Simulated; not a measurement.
Someone proposes this structure and relaxes it. SiF2Cl2, start shape: square planar, trans Cl/F, Cl/F.

```xyz
5

Si    -0.0953    -0.0953     0.0000
Cl     2.1591    -0.0953     0.0000
Cl    -0.0953     2.1591     0.0000
F     -1.8734    -0.0953     0.0000
F     -0.0953    -1.8734     0.0000
```
Charge 0, spin multiplicity 1.

Task: Describe the outcome of relaxing it with PBE/def2-TZVP, restricted as run.

Result: After 7 energy evaluations the energy has fallen by 23.3 kcal/mol and the intended bonds are there, in a shape that is square planar, trans Cl/F, Cl/F. The end point (C2v): first-order saddle, 169i cm⁻¹. The lowest imaginary mode moves mainly F4, F5. The symmetry of the start probably held the run here.
Pushed off the saddle, the structure relaxes by a further 56.0 kcal/mol and now the bonds are those of the previous point, in a shape that is tetrahedral (now against before: Cl–Si 2.02 against 2.09 Å; sorted bond angles differing by up to 69°). The end point (C2v): minimum.

Final geometry:
```xyz
5

Si    -0.0552    -0.0552     0.0000
Cl     1.7574    -0.2660    -0.8756
Cl    -0.2660     1.7574     0.8756
F     -1.1922    -0.2442    -1.0954
F     -0.2442    -1.1922     1.0954
```

Bonds are judged by distance (1.2 times the sum of covalent radii, 1.32 for bridging hydrogen, 1.5 where pieces are held stiffly; atoms across a flat four-ring of two O, N, S or halogen bridges, and doubly bridged s-block atoms, are not joined).
